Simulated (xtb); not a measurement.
xtb input (GFN2-xTB):

```bash
xtb mol.xyz --gfn 2 --sp --chrg 1 --uhf 0
```
mol.xyz:
```
11

N      1.66275231     0.23559940    -0.10313494
Si    -0.19078138    -0.02703228     0.01183353
O     -0.31587659    -0.71045427     1.45421121
O     -0.44578183    -0.97777440    -1.25079547
O     -0.72304861     1.47785694    -0.11132435
H      2.17729489    -0.58244823     0.23062069
H      1.96208280     1.03602994     0.45816802
H      1.95617727     0.41011222    -1.06687551
H     -0.89513350    -0.41121540     2.16172755
H     -0.90522887    -1.82271650    -1.22543598
H     -1.38586314     1.78246790    -0.73866071
```

Output:

```
           -------------------------------------------------
          |                Calculation Setup                |
           -------------------------------------------------

           -------------------------------------------------
          |                 G F N 2 - x T B                 |
           -------------------------------------------------

        Reference                      10.1021/acs.jctc.8b01176
      * Hamiltonian:
        H0-scaling (s, p, d)           1.850000    2.230000    2.230000
        zeta-weighting                 0.500000
      * Dispersion:
        s8                             2.700000
        a1                             0.520000
        a2                             5.000000
        s9                             5.000000
      * Repulsion:
        kExp                           1.500000    1.000000
        rExp                           1.000000
      * Coulomb:
        alpha                          2.000000
        third order                    shell-resolved
        anisotropic                    true
        a3                             3.000000
        a5                             4.000000
        cn-shift                       1.200000
        cn-exp                         4.000000
        max-rad                        5.000000

          ...................................................
          :                      SETUP                      :
          :.................................................:
          :  # basis functions                  32          :
          :  # atomic orbitals                  31          :
          :  # shells                           17          :
          :  # electrons                        32          :
          :  max. iterations                   250          :
          :  Hamiltonian                  GFN2-xTB          :
          :  restarted?                      false          :
          :  GBSA solvation                  false          :
          :  PC potential                    false          :
          :  electronic temp.          300.0000000     K    :
          :  accuracy                    1.0000000          :
          :  -> integral cutoff          0.2500000E+02      :
          :  -> integral neglect         0.1000000E-07      :
          :  -> SCF convergence          0.1000000E-05 Eh   :
          :  -> wf. convergence          0.1000000E-03 e    :
          :  Broyden damping             0.4000000          :
          :  net charge                          1          :
          :  unpaired electrons                  0          :
          ...................................................

 iter      E             dE          RMSdq      gap      omega  full diag
   1    -19.7303483 -0.197303E+02  0.621E+00    9.48       0.0  T
   2    -19.8010189 -0.706707E-01  0.464E+00    9.51       1.0  T
   3    -19.8052411 -0.422213E-02  0.346E+00    9.33       1.0  T
   4    -19.8068466 -0.160553E-02  0.109E+00    9.13       1.0  T
   5    -19.8059187  0.927868E-03  0.315E-01    9.43       1.0  T
   6    -19.8071087 -0.119000E-02  0.145E-01    9.31       1.0  T
   7    -19.8070824  0.262690E-04  0.825E-02    9.23       1.0  T
   8    -19.8071595 -0.770485E-04  0.587E-03    9.27       5.1  T
   9    -19.8071596 -0.674416E-07  0.111E-03    9.27      27.0  T
  10    -19.8071596 -0.656728E-08  0.416E-04    9.27      72.6  T
  11    -19.8071596 -0.115058E-08  0.110E-04    9.27     274.9  T

   *** convergence criteria satisfied after 11 iterations ***

         #    Occupation            Energy/Eh            Energy/eV
      -------------------------------------------------------------
         1        2.0000           -1.0056992             -27.3665
       ...           ...                  ...                  ...
        10        2.0000           -0.7058443             -19.2070
        11        2.0000           -0.6997530             -19.0412
        12        2.0000           -0.6749419             -18.3661
        13        2.0000           -0.6749419             -18.3661
        14        2.0000           -0.6468847             -17.6026
        15        2.0000           -0.6468847             -17.6026
        16        2.0000           -0.6418605             -17.4659 (HOMO)
        17                         -0.3010639              -8.1924 (LUMO)
        18                         -0.2582624              -7.0277
        19                         -0.2582624              -7.0277
        20                         -0.2181947              -5.9374
        21                         -0.1064907              -2.8978
       ...                                ...                  ...
        31                          0.7014232              19.0867
      -------------------------------------------------------------
                  HL-Gap            0.3407966 Eh            9.2735 eV
             Fermi-level           -0.4714622 Eh          -12.8291 eV

 SCC (total)                   0 d,  0 h,  0 min,  0.005 sec
 SCC setup                      ...        0 min,  0.000 sec (  1.218%)
 Dispersion                     ...        0 min,  0.000 sec (  0.668%)
 classical contributions        ...        0 min,  0.000 sec (  0.258%)
 integral evaluation            ...        0 min,  0.001 sec ( 19.004%)
 iterations                     ...        0 min,  0.002 sec ( 43.809%)
 molecular gradient             ...        0 min,  0.002 sec ( 28.323%)
 printout                       ...        0 min,  0.000 sec (  6.508%)

         :::::::::::::::::::::::::::::::::::::::::::::::::::::
         ::                     SUMMARY                     ::
         :::::::::::::::::::::::::::::::::::::::::::::::::::::
         :: total energy             -19.651873173406 Eh    ::
         :: gradient norm              0.017559180799 Eh/a0 ::
         :: HOMO-LUMO gap              9.273548435817 eV    ::
         ::.................................................::
         :: SCC energy               -19.807150384338 Eh    ::
         :: -> isotropic ES            0.159087969252 Eh    ::
         :: -> anisotropic ES         -0.001642303573 Eh    ::
         :: -> anisotropic XC         -0.000232873133 Eh    ::
         :: -> dispersion             -0.005104107305 Eh    ::
         :: repulsion energy           0.155277210932 Eh    ::
         :: add. restraining           0.000000000000 Eh    ::
         :: total charge               1.000000000000 e     ::
         :::::::::::::::::::::::::::::::::::::::::::::::::::::

           -------------------------------------------------
          |                Property Printout                |
           -------------------------------------------------

    * Orbital Energies and Occupations

         #    Occupation            Energy/Eh            Energy/eV
      -------------------------------------------------------------
         1        2.0000           -1.0056992             -27.3665
       ...           ...                  ...                  ...
         4        2.0000           -0.8405497             -22.8725
         5        2.0000           -0.8065115             -21.9463
         6        2.0000           -0.7598940             -20.6778
         7        2.0000           -0.7598940             -20.6778
         8        2.0000           -0.7427072             -20.2101
         9        2.0000           -0.7427072             -20.2101
        10        2.0000           -0.7058443             -19.2070
        11        2.0000           -0.6997530             -19.0412
        12        2.0000           -0.6749419             -18.3661
        13        2.0000           -0.6749419             -18.3661
        14        2.0000           -0.6468847             -17.6026
        15        2.0000           -0.6468847             -17.6026
        16        2.0000           -0.6418605             -17.4659 (HOMO)
        17                         -0.3010639              -8.1924 (LUMO)
        18                         -0.2582624              -7.0277
        19                         -0.2582624              -7.0277
        20                         -0.2181947              -5.9374
        21                         -0.1064907              -2.8978
        22                         -0.0787991              -2.1442
        23                         -0.0787991              -2.1442
        24                         -0.0282299              -0.7682
        25                         -0.0282299              -0.7682
        26                          0.0331134               0.9011
        27                          0.0331134               0.9011
       ...                                ...                  ...
        31                          0.7014232              19.0867
      -------------------------------------------------------------
                  HL-Gap            0.3407966 Eh            9.2735 eV
             Fermi-level           -0.4714622 Eh          -12.8291 eV

     #   Z          covCN         q      C6AA      α(0)
     1   7 N        3.385    -0.270    26.970     7.713
     2  14 Si       3.125     0.662   147.551    26.046
     3   8 O        1.575    -0.413    21.143     6.205
     4   8 O        1.575    -0.413    21.143     6.205
     5   8 O        1.575    -0.413    21.143     6.205
     6   1 H        0.860     0.250     0.883     1.472
     7   1 H        0.860     0.250     0.883     1.472
     8   1 H        0.860     0.250     0.883     1.472
     9   1 H        0.807     0.365     0.554     1.169
    10   1 H        0.807     0.365     0.554     1.169
    11   1 H        0.807     0.365     0.554     1.169

 Mol. C6AA /au·bohr⁶  :       1262.733209
 Mol. C8AA /au·bohr⁸  :      41028.536458
 Mol. α(0) /au        :         60.295589

Wiberg/Mayer (AO) data.
largest (>0.10) Wiberg bond orders for each atom

 ---------------------------------------------------------------------------
     #   Z sym  total        # sym  WBO       # sym  WBO       # sym  WBO
 ---------------------------------------------------------------------------
     1   7 N    3.546 --     6 H    0.936     7 H    0.936     8 H    0.936
                             2 Si   0.611
     2  14 Si   4.450 --     3 O    1.270     4 O    1.270     5 O    1.270
                             1 N    0.611
     3   8 O    2.270 --     2 Si   1.270     9 H    0.845
     4   8 O    2.270 --     2 Si   1.270    10 H    0.845
     5   8 O    2.270 --     2 Si   1.270    11 H    0.845
     6   1 H    0.938 --     1 N    0.936
     7   1 H    0.938 --     1 N    0.936
     8   1 H    0.938 --     1 N    0.936
     9   1 H    0.867 --     3 O    0.845
    10   1 H    0.867 --     4 O    0.845
    11   1 H    0.867 --     5 O    0.845
 ---------------------------------------------------------------------------

Topologies differ in total number of bonds
Writing topology from bond orders to xtbtopo.mol

molecular dipole:
                 x           y           z       tot (Debye)
 q only:        0.751       0.106      -0.047
   full:        0.974       0.138      -0.060       2.505
molecular quadrupole (traceless):
                xx          xy          yy          xz          yz          zz
 q only:        7.286       1.567      -3.553      -0.686      -0.097      -3.733
  q+dip:        8.439       1.815      -4.116      -0.795      -0.113      -4.324
   full:       10.025       2.157      -4.889      -0.944      -0.134      -5.136

           -------------------------------------------------
          | TOTAL ENERGY              -19.651873173406 Eh   |
          | GRADIENT NORM               0.017559180799 Eh/α |
          | HOMO-LUMO GAP               9.273548435817 eV   |
           -------------------------------------------------

------------------------------------------------------------------------
Note: The following floating-point exceptions are signalling: IEEE_UNDERFLOW_FLAG IEEE_DENORMAL
normal termination of xtb
------------------------------------------------------------------------
 total:
 SCF:
```
